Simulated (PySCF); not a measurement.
H7Si3, charge +1, singlet, geometry from GFN2-xTB (a state made from the parent by changing its charge). Base run: M062X/6-31G* run with PySCF.

Geometry (Å):
```xyz
10

Si     2.2429     0.3164     0.2022
Si     0.0265    -0.3255    -0.3842
Si    -2.2682    -0.0064     0.1648
H      2.9233    -0.8895     0.6828
H      2.1130     1.3216     1.2612
H      2.8729     0.8745    -0.9977
H      0.1037    -1.2703    -1.5134
H     -2.8982    -1.3264     0.2634
H     -2.8445     0.8095    -0.9076
H     -2.2879     0.6971     1.4506
```
Charge +1, spin multiplicity 1.
All else is at PySCF's defaults.
Base energy -872.20244 Eh.

The base run was repeated with changes; each row names its change, and settings that it needs were set with it.

| change | ΔE vs base (mEh) | SCF cycles |
|---|---|---|
| base | 0.000 | 9 |
| level_shift = 0.1 (with mf.max_cycle = 100) | 0.000 | 10 |
| level_shift = 0.5 (with mf.max_cycle = 100) | 0.000 | 19 |
| damp = 0.5; diis_start_cycle = 5 | 0.000 | 10 |
| diis_space = 12 | 0.000 | 9 |
| init_guess = 1e | 0.000 | 13 |
| init_guess = sap | 0.000 | 8 |
| init_guess = vsap | 0.000 | 8 |
| init_guess = atom | 0.000 | 8 |
| conv_tol = 1e-12 | 0.000 | 10 |
| diis_space = 4 | 0.000 | 9 |
| diis_space = 2 | 0.000 | 10 |
| solver = newton; init_guess = 1e | 0.000 | - |
